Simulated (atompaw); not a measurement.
## How hard is this Md (Z = 101) PAW (atompaw) potential?

atompaw 4.2.0.5 input, output lines left out:

```
Md 101
GGA-PBE loggrid 2001 logderivrange -5 5 251
7 7 6 5 0 0
7 0 1.5
7 1 0
6 2 0.5
5 3 13
0 0 0
c
c
c
c
c
v
v
c
c
c
c
v
v
c
c
c
v
c
v
3
3.00 2.35 2.80 2.30
n
n
y
0.65
n
y
-0.5
n
custom polynom gramschmidtortho sinc
4 0 troulliermartins
2.25
3.00
2.85
3.00
3.00
3.00
1.35
1.35
```

The pseudo-atom Hamiltonian at the reference potential is diagonalised in spherical Bessel functions j_l(qr) that vanish at 20 bohr, with q² up to the cutoff. All-electron valence levels (Ry): 6s -2.8617, 7s -0.2265, 6p -1.6508, 7p -0.0871, 6d -0.1228, 5f -1.0293.

Question: How do the lowest levels (Ry) of each channel move with the cutoff, and are there ghosts?

Answer:

| cutoff (Ry) | s #1 | s #2 | p #1 | p #2 | d #1 | f #1 | Σ f·Δε (mRy) |
| --- | --- | --- | --- | --- | --- | --- | --- |
| 8 | -2.8590 | -0.2263 | -1.6471 | -0.0869 | -0.1209 | 0.0844 | 14506.7 |
| 21 | -2.8617 | -0.2265 | -1.6507 | -0.0870 | -0.1228 | 0.0843 | 14477.2 |
| 45 | -2.8617 | -0.2265 | -1.6508 | -0.0870 | -0.1228 | -0.8727 | 2036.2 |
| 90 | -2.8617 | -0.2265 | -1.6508 | -0.0870 | -0.1228 | -1.0239 | 70.7 |
| 160 | -2.8617 | -0.2265 | -1.6508 | -0.0870 | -0.1228 | -1.0291 | 2.9 |
| 300 | -2.8617 | -0.2265 | -1.6508 | -0.0870 | -0.1228 | -1.0293 | 0.1 |
| 400 | -2.8617 | -0.2265 | -1.6508 | -0.0870 | -0.1228 | -1.0293 | 0.0 |

Result: no extra level below or beside the all-electron valence levels (s, p, d, f tested); 10 mRy is reached at 120 Ry and 1 mRy at 230 Ry.

The atompaw run behind this took 3.3 s (wall time) on one thread (processor not recorded).
